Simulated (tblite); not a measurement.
C5H7O3 (doublet state).
Structure used (GFN2-xTB), in Å, numbered top down from 1:
```
atom  x, y, z in Å
C1     2.146   -0.781   -0.490
C2     1.040    0.162   -0.710
C3     0.061    0.197    0.496
C4    -1.115    1.178    0.291
O5    -2.243    0.338    0.160
C6    -1.900   -0.945    0.381
O7    -2.659   -1.855    0.359
O8    -0.587   -1.054    0.637
H9     2.088   -1.785   -0.857
H10    2.934   -0.526    0.191
H11    1.419    1.183   -0.824
H12    0.467   -0.113   -1.598
H13    0.618    0.393    1.418
H14   -1.010    1.772   -0.620
H15   -1.263    1.844    1.146
```

Level: GFN2-xTB in tblite, geometry and Hessian alike; calculated harmonic values, unscaled, isolated species. Against measured fundamentals such values can be off by several per cent, at times by over 20. One conformer, not necessarily the lowest. Open shells enter through the occupations alone, without spin polarisation, and single modes of such species can be off by tens of per cent.

Harmonic wavenumbers (cm⁻¹): 56.0, 97.3, 110.8, 156.5, 221.8, 369.6, 416.2, 508.6, 554.1, 675.4, 705.8, 734.4, 817.1, 859.2, 935.1, 986.8, 1021.2, 1061.4, 1079.5, 1096.7, 1106.7, 1137.8, 1159.0, 1215.4, 1236.0, 1265.9, 1289.2, 1306.2, 1392.1, 1452.2, 1470.3, 1860.3, 2933.5, 2936.3, 2946.0, 2968.4, 2983.9, 3141.3, 3190.8.

A = 4153, B = 1569, C = 1244 MHz; mass 115.040 u (most abundant isotopes); point group C1, symmetry number 1; spin multiplicity 2.

Problem. Zero-point energy?

Solution. Half the sum of the wavenumbers: 24727 cm⁻¹ = 70.70 kcal/mol.

Problem. Entropy at 400 K, 1 bar (ideal gas, RRHO, classical rotation)?

Solution. Translation 41.62, rotation 28.95, vibration 29.00, spin (R ln 2) 1.38: S = 101.0 cal/(mol K).

Problem. And Cp and H(400 K) − H(0)?

Solution. Cp = 38.83 cal/(mol K), of which vibrations give 30.88 (their classical limit is 39 R = 77.5); H(400 K) − H(0) = 9.23 kcal/mol without the zero-point energy, 6.05 from vibrations.

Problem. What must be added to the electronic energy to get the Gibbs energy at 400 K and 1 bar?

Solution. ZPE + [H(400 K) − H(0)] − T·S = 70.70 + 9.23 − 40.38 = 39.55 kcal/mol.

Problem. Blend soft modes into free rotors: weight 1/[1 + (100 cm⁻¹/ν̃)⁴] for the oscillator and the rest for a rotor with moment μB/(μ + B), μ = h/(8π²ν), B = 10⁻⁴⁴ kg m². What vibrational entropy results?

Solution. 26.83 cal/(mol K) in place of 29.00, which changes −T·S at 400 K by +0.87 kcal/mol.

Hindered rotation and anharmonicity are outside this model. Other conformers, if any are populated, would add a mixing term that is left out. The structure is chiral; the term R ln 2 for an equal mix with its mirror image is left out.

The run took 0.33 s on an Arm Neoverse V2 with one thread (shared host). The figure is for the frequency step alone.
